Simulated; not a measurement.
Values are calculated unless marked as measured or tabulated.
Species: H I. Configuration: 1s1.

Level of theory: scalar-relativistic Kohn-Sham, BLYP, spin-polarised, spherical densities, point nucleus; open shells are filled with parallel spins first (a radial shooting solver on a logarithmic mesh with Libxc functionals).

Energy parts (hartree):
part                    energy
total                 -0.49792
kinetic                0.49794
electron-nucleus      -0.99720
Hartree                0.30727
exchange-correlation  -0.30593

Orbitals (lengths in bohr, moments of r in powers of bohr; <r^-3> diverges for s and p1/2):
orbital  occ.  eigenvalue (hartree)  <r^2>  <r^-3>   <1/r>
1s up       1              -0.27221  3.230       -  0.9972

The highest occupied level is 1s up at -7.407 eV. The density falls to 0.001 e/bohr^3 at r = 2.91 bohr. For comparison, the ionisation energy in NIST's Atomic Spectra Database is 13.598 eV (theoretical). In exact Kohn-Sham theory the highest level is minus the ionisation energy, but local and semilocal functionals leave it too shallow, through self-interaction and a potential that decays too fast; potentials with the right tail come closer. Summed over all electrons, <r^2> = 3.230 bohr^2, which gives a Langevin (diamagnetic) susceptibility term of -2.56 x 10^-6 cm^3/mol.

The run behind this needed 0.06 s (wall time) on one thread (processor not recorded).
